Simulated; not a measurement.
AlEt2Me (C₅H₁₃Al). The state is a singlet with charge 0. Geometry PBE0-D4/def2-SVP, basis def2-TZVP.

```tsv
run	HOMO (eV)	LUMO (eV)
A	-5.66	-1.35
B	-8.06	0.17
C	-6.89	-0.56
D	-5.75	-1.62
E	-5.89	-1.03
F	-9.58	1.51
```

LC-ωPBE has ω = 0.4 bohr⁻¹.

Q: The runs used BHLYP, LC-ωPBE, LDA (SPW92), PBE, PBE0, r2SCAN. Estimate which is which.

A: A PBE (0 % exact exchange); B BHLYP (50 % exact exchange); C PBE0 (25 % exact exchange); D LDA (SPW92) (0 % exact exchange); E r2SCAN (0 % exact exchange); F LC-ωPBE (range-separated). Exact exchange lowers occupied and raises empty levels; among semilocal functionals meta-GGAs tend to open the gap a little, and such runs are hard to tell apart. The gap grows from 4.13 eV (LDA (SPW92)) to 11.09 eV (LC-ωPBE).

Time and hardware: 6 timed runs behind this (inputs of 19 atoms) needed 4.4 to 10 s of wall time each (median 7.3 s), on one NVIDIA H100 GPU, with 2 threads of AMD EPYC 7R13. The hosts and some GPUs were shared, and the program was a development build.
